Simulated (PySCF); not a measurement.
In(H)3(AsH3) (AsH6In), SMILES [AsH3].[InH3] (of its parts, which are bonded in the computed structure), neutral, multiplicity 1.

Coordinates come from a PBE-D3(BJ)/def2-TZVP optimisation. The def2 effective core potentials stand for the cores of In; spin–orbit coupling is left out.

All values below come from r2SCAN/def2-TZVPD (PySCF).

Isolated molecule, no solvent.

The total energy comes out as -2429.62266 hartree. The point group is C3v and the highest occupied level is -6.79 eV. The lowest empty level is -1.12 eV, the orbital gap is 5.67 eV and the dipole moment is 3.18 D. The quadrupole, principal values (traceless, Buckingham form, about the centre of nuclear charge) comes out as -3.66, -3.66, 7.31 D·Å and the mean static polarisability is 82.7 bohr³ (12.26 Å³). The polarisability, principal values comes out as 75.8, 75.8, 96.6 bohr³.
